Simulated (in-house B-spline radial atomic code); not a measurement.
## Ionising At⁷³⁺ with different functionals

Computed with a B-spline radial code for spherical atoms: scalar-relativistic (spin-free X2C) Hamiltonian, Fermi nucleus of rms radius 5.53912 fm, spin-polarised at highest spin, spherical fractional occupations for the functionals. The ionisation energy is the difference of two self-consistent energies, [Ne] 3s2 → [Ne] 3s1, without Breit or QED terms; ε is the level of the shell that loses the electron (its least bound occupied spin orbital). There is no spin-orbit coupling in this Hamiltonian.

| method | rung | ΔSCF (eV) | -ε(3s) (eV) |
| --- | --- | --- | --- |
| HF fractional | Hartree-Fock | 9847.9 | 9848.2 |
| LDA PW92 | LDA | 9853.4 | 9788.1 |
| LDA VWN5 | LDA | 9853.4 | 9788.1 |
| LDA exchange-only | LDA | 9849.5 | 9784.9 |
| BP86 | GGA | 9858.9 | 9793.3 |
| SCAN | meta-GGA | 9848.5 | 9793.3 |
| M06-2X | global hybrid | 9854.7 | 9817.3 |

(1) Among the functionals, which spreads more, the ΔSCF values or the orbital energies?

(2) How do they compare with the NIST value?

Results:

(1) The orbital energies: ΔSCF values span about 10.4 eV and the orbital energies 32.4 eV.

(2) NIST lists 9830 eV ± 90 (tabulated theory, ground level to ground level). Errors run from +17.9 to +28.9 eV; all lie within about twice that uncertainty, so the table can't rank the methods.

Cost: 7 timed runs behind this took 0.2 to 0.98 s of wall time each (median 0.36 s), on one thread (processor not recorded).
